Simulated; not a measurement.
At45+, configuration [Ar] 3d10 4s2 4p5.5 4d4 4f0.5 (fractional occupations, a model configuration). All-electron calculation, Dirac Kohn-Sham, PBE, spin-unpolarised, spherical densities, finite nucleus; open shells fill j = l - 1/2 first; Fermi nuclear charge, rms radius 5.5391 fm. Program: a radial shooting solver on a logarithmic mesh with Libxc functionals.

Spin-orbit splittings of the eigenvalues, e(l+1/2) - e(l-1/2), with zeta = 2 splitting/(2l+1) and mean radii in bohr:

\begin{tabular}{lrrrrr}
shell & occ. & splitting (eV) & zeta (eV) & <r> j=l-1/2 & <r> j=l+1/2 \\ \hline
2p & 6 & 2601 & 1734 & 0.05194 & 0.06122 \\
3p & 6 & 600.9 & 400.6 & 0.1543 & 0.1704 \\
3d & 10 & 127.2 & 50.88 & 0.1474 & 0.1523 \\
4p & 5.5 & 190.2 & 126.8 & 0.3293 & 0.3537 \\
4d & 4 & 39.79 & 15.92 & 0.3415 & 0.3483 \\
4f & 0.5 & 11.91 & 3.404 & 0.3179 & 0.3209 \\
5p & 0 & 80.87 & 53.91 & 0.5784 & 0.6103 \\
5d & 0 & 17.39 & 6.958 & 0.6097 & 0.6181 \\
5f & 0 & 5.478 & 1.565 & 0.6025 & 0.6060 \\
\end{tabular}

The run behind this took 0.11 s (wall time) on one thread (processor not recorded).
